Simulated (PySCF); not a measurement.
Isomers of C5H7FSi.

All values: wB97X-D/def2-SVPD (PySCF) at GFN2-xTB geometries, gas phase, one conformer each. Core orbitals are frozen in the response; Δα² is half the sum of the squared differences of the principal polarisabilities.

Question: Rank by dipole moment, highest first.
A. `[CH:1]#[C:2][Si@@H:3]1[CH2:4][CH2:5][C@H:6]1[F:7]` with C2–Si3–C4–C5 -119°, Si3–C4–C5–C6 12°, C4–C5–C6–F7 -132°, C2–Si3–C6–C5 122°
B. `C1(=C(C)[SiH2]C=C1)F`
C. `[F:1][CH2:2][C:3]1=[CH:4][SiH2:5][CH:6]=[CH:7]1` with F1–C2–C3–C4 0°
D. `C[Si]1(F)C=CC=C1`

Answer: A (2.22 D), D (2.02 D), C (1.77 D), B (1.43 D).

Question: Rank by HOMO energy, highest first.
A. `[SiH2]1C=CC(F)=C1C`
B. `[CH:1]#[C:2][C@@H:3]1[CH2:4][SiH2:5][C@H:6]1[F:7]` with C2–C3–C4–Si5 -134°, C3–C4–Si5–C6 10°, C4–Si5–C6–F7 -126°, C2–C3–C6–Si5 134°
C. `[CH:1]#[C:2][C@:3]1([F:4])[CH2:5][CH2:6][SiH2:7]1` with C2–C3–C5–C6 -109°, C3–C5–C6–Si7 -11°, C5–C6–Si7–C3 9°, C2–C3–Si7–C6 109°
D. `C[Si]1(F)C=CC=C1`

Answer: A (-8.33 eV), D (-8.64 eV), C (-9.20 eV), B (-9.46 eV).

All values together:

```
                   SMILES  μ (D)  HOMO (eV)  LUMO (eV)  α (Å³)  Δα (Å³)
         FCC1=C[SiH2]C=C1   1.77      -8.61       0.24   12.15     5.56
 C#C[C@@H]1C[SiH2][C@H]1F   2.03      -9.46       1.42   12.15     5.57
    C#C[Si@@H]1C[C@@H]1CF   1.88      -8.70       1.16   12.53     4.73
     C#C[Si@@H]1CC[C@H]1F   2.22      -9.52       1.11   12.06     5.06
         C[Si@H]1C=CC=C1F   1.66      -8.31       0.27   11.98     4.36
C#C[C@@H]1C[SiH2][C@@H]1F   2.28      -9.45       1.50   11.96     3.94
     C#C[C@]1(F)CC[SiH2]1   2.30      -9.20       1.31   12.15     3.82
       CC1=C(F)C=C[SiH2]1   1.43      -8.33       0.30   12.13     4.96
         FCC1=CC=C[SiH2]1   1.83      -8.42       0.16   12.13     4.92
    C#C[Si@@H]1CC[C@@H]1F   1.81      -9.53       1.14   12.02     4.36
     C#C[Si@@H]1C[C@H]1CF   2.01      -8.71       1.15   12.71     6.52
         C[Si]1(F)C=CC=C1   2.02      -8.64      -0.07   11.48     4.43
```

Conformers: `[F:1][CH2:2][C:3]1=[CH:4][SiH2:5][CH:6]=[CH:7]1` with F1–C2–C3–C4 0°; `[CH:1]#[C:2][C@@H:3]1[CH2:4][SiH2:5][C@H:6]1[F:7]` with C2–C3–C4–Si5 -134°, C3–C4–Si5–C6 10°, C4–Si5–C6–F7 -126°, C2–C3–C6–Si5 134°; `[CH:1]#[C:2][Si@@H:3]1[CH2:4][C@@H:5]1[CH2:6][F:7]` with C4–C5–C6–F7 -162°; `[CH:1]#[C:2][Si@@H:3]1[CH2:4][CH2:5][C@H:6]1[F:7]` with C2–Si3–C4–C5 -119°, Si3–C4–C5–C6 12°, C4–C5–C6–F7 -132°, C2–Si3–C6–C5 122°; `[CH:1]#[C:2][C@@H:3]1[CH2:4][SiH2:5][C@@H:6]1[F:7]` with C2–C3–C4–Si5 -102°, C3–C4–Si5–C6 -13°, C4–Si5–C6–F7 132°, C2–C3–C6–Si5 101°; `[CH:1]#[C:2][C@:3]1([F:4])[CH2:5][CH2:6][SiH2:7]1` with C2–C3–C5–C6 -109°, C3–C5–C6–Si7 -11°, C5–C6–Si7–C3 9°, C2–C3–Si7–C6 109°; `[F:1][CH2:2][C:3]1=[CH:4][CH:5]=[CH:6][SiH2:7]1` with F1–C2–C3–C4 -169°; `[CH:1]#[C:2][Si@@H:3]1[CH2:4][CH2:5][C@@H:6]1[F:7]` with C2–Si3–C4–C5 -99°, Si3–C4–C5–C6 -13°, C4–C5–C6–F7 135°, C2–Si3–C6–C5 99°; `[CH:1]#[C:2][Si@@H:3]1[CH2:4][C@H:5]1[CH2:6][F:7]` with C4–C5–C6–F7 157°.

Cost: 12 timed runs behind this (TDDFT wB97X-D/def2-SVPD; inputs of 14 atoms) took 42 to 75 s of wall time each (median 61 s), on one thread of Arm Neoverse N1 or Arm Neoverse V1 (where recorded). Some hosts were shared with other jobs.
